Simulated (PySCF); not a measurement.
Structure problem from calculated spectra and properties.

Formula: C5H8O2.

| Quantity | Value |
| --- | --- |
| Rotational structure | rotational constants A, B, C: 5.922, 1.733, 1.363 GHz [PBE0-D3(BJ)/def2-SVP] |
| Dipole | 3.29 D [CAM-B3LYP/def2-SVPD] |
| 13C NMR | chemical shifts (computed TMS as zero) by class: 204.1 (1 C), 187.7 (1 C), 100.7 (1 C), 29.3 (1 C), 23.6 (1 C) ppm [GIAO PBE0/pcSseg-1] |
| Polarisability | 72.1 au [CAM-B3LYP/def2-SVPD] |
| UV, first state | lowest singlet excitation: 4.53 eV (274 nm, f = 0.001) [TDDFT CAM-B3LYP/def2-SVPD] |
| Valence photoelectron | vertical ionisation energy: 9.11 eV [ΔSCF CAM-B3LYP/def2-SVPD] |
| Triplet | lowest triplet excitation (Tamm–Dancoff): 3.39 eV [TDA CAM-B3LYP/def2-SVPD] |
| Couplings | largest of the computed one-bond spin–spin couplings (means over like bonds): 13C–1H +174.0, 13C–1H +135.1 (×3), 13C–1H +134.4 (×3), 13C–13C +71.0, 17O–1H -66.0, 13C–13C +60.3, 13C–13C +50.5, 13C–13C +45.6 Hz [B3LYP/pcJ-1, spin–dipole term left out] |
| 1H NMR | chemical shifts (computed TMS as zero) by class: 16.89 (1 H), 5.28 (1 H), 2.11 (3 H), 1.92 (3 H) ppm [GIAO PBE0/pcSseg-1] |
| NMR, other nuclei | isotropic shieldings of nuclei other than C and H, by class: -134 (1 O), 130 (1 O) ppm [GIAO PBE0/pcSseg-1] |

Gas-phase values; electronic properties from PySCF, density fitting. Levels stand in brackets. One conformer (not necessarily the lowest) at the PBE0-D3(BJ)/def2-SVP geometry, without solvent, vibrations or thermal averaging. Each NMR value is the plain mean over a class of atoms that symmetry, rotation or inversion makes alike.

Problem. What is the compound? Reason from the data.

Solution. Numbering: `[CH3:1][C:2](=[O:3])/[CH:4]=[C:5](/[CH3:6])[OH:7]`. Its formula, C5H8O2, gives 2 degrees of unsaturation: 0 rings and 2 π bonds in the structure found. 5 carbons fall into 5 classes; from least to most shielded: ketone carbonyl carbon [C2] (204.1 ppm), vinylic carbon bearing oxygen [C5] (187.7 ppm), alkene CH carbon [C4] (100.7 ppm), methyl carbon next to a carbonyl [C1] (29.3 ppm), allylic carbon [C6] (23.6 ppm). Hydrogen classes from least to most shielded: 1 H on an enol oxygen, O7 (16.89 ppm), 1 H on an alkene CH carbon, C4 (5.28 ppm), 3 H on a methyl carbon next to a carbonyl, C1 (2.11 ppm), 3 H on an allylic carbon, C6 (1.92 ppm, a mean of values up to 0.7 ppm apart in this geometry). The other shieldings belong to: -134 ppm, ketone oxygen [O3]; 130 ppm, enol oxygen [O7]. The couplings run between: +174.0 Hz, alkene CH carbon [C4] and its hydrogen; +135.1 Hz, allylic carbon [C6] and its hydrogen (with 2 like pairs); +134.4 Hz, methyl carbon next to a carbonyl [C1] and its hydrogen (with 2 like pairs); +71.0 Hz, alkene CH carbon [C4] and vinylic carbon bearing oxygen [C5]; -66.0 Hz, enol oxygen [O7] and its hydrogen; +60.3 Hz, ketone carbonyl carbon [C2] and alkene CH carbon [C4]; +50.5 Hz, vinylic carbon bearing oxygen [C5] and allylic carbon [C6]; +45.6 Hz, methyl carbon next to a carbonyl [C1] and ketone carbonyl carbon [C2]. The first electron is taken from the HOMO, whose largest Löwdin shares are 0.37 on the alkene CH carbon, 0.17 on the vinylic carbon bearing oxygen, 0.15 on the enol oxygen and 0.12 on the ketone oxygen. By its constants the optimised geometry is an asymmetric top. Structure: `C(/C)(O)=C\C(C)=O`. Computed isomers that give other values at the same levels: `C=CC(=O)OCC` (13C chemical shifts (computed TMS as zero) by class: 169.5 (1 C), 141.5 (1 C), 136.1 (1 C), 61.2 (1 C), 15.3 (1 C) ppm); `C=C(OC)C(C)=O` (rotational constant A: 4.662 GHz; this holds for the one conformer computed); `C/C=C(\C)C(=O)O` (13C chemical shifts (computed TMS as zero) by class: 169.7 (1 C), 147.4 (1 C), 133.5 (1 C), 17.5 (1 C), 13.8 (1 C) ppm). The assignments are read from this structure; whether some other isomer fits the data as well wasn't checked.

Conformer computed: `[CH3:1][C:2](=[O:3])/[CH:4]=[C:5](/[CH3:6])[OH:7]`: C1–C2–C4–C5 -179°, H–O7–C5–C4 0°.

Wall times with 15 atoms in the input: PBE0/pcSseg-1 NMR shielding (3 runs), 13 to 21 s each; B3LYP/pcJ-1 indirect spin-spin coupling, 43 s; PBE0-D3(BJ)/def2-SVP geometry optimisation (2 runs), 35 s to 1.9 min each; TDDFT CAM-B3LYP/def2-SVPD, 2.2 min. They ran on one thread of Arm Neoverse V1 (where recorded). This isn't a like-for-like benchmark. Some hosts were shared, so the times are rough.
